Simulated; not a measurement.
Results at the PBE0-D4/def2-TZVP geometry: LUMO energy (PBE/def2-TZVPP) -3.50 eV; HOMO–LUMO gap (PBE0/def2-TZVPP) 5.05 eV; HOMO energy (B3LYP/def2-TZVPP) -7.41 eV.

Each molecule was computed in one conformer, which needn't be the lowest.

Q: Which molecule gave them?
A. `OC1([SeH])CC1`
B. `CB[SiH2][AlH2]`
C. `B[SiH]([SiH3])O[SiH3]`
D. `OB1C=C1[SiH3]`

A: C. The others give `OB1C=C1[SiH3]`: -1.82, 6.56, -7.15; `CB[SiH2][AlH2]`: -3.21, 4.70, -6.94; `OC1([SeH])CC1`: -0.84, 6.77, -6.48.

B3LYP here is the variant with VWN-RPA as its local correlation; programs differ in this.

Wall times of runs on species here: PBE0-D4/def2-TZVP vibrational analysis (2 runs), 3.8 to 4.4 min each. They ran on 2 threads of Arm Neoverse V1 or Arm Neoverse V2. Shared hosts; development build.
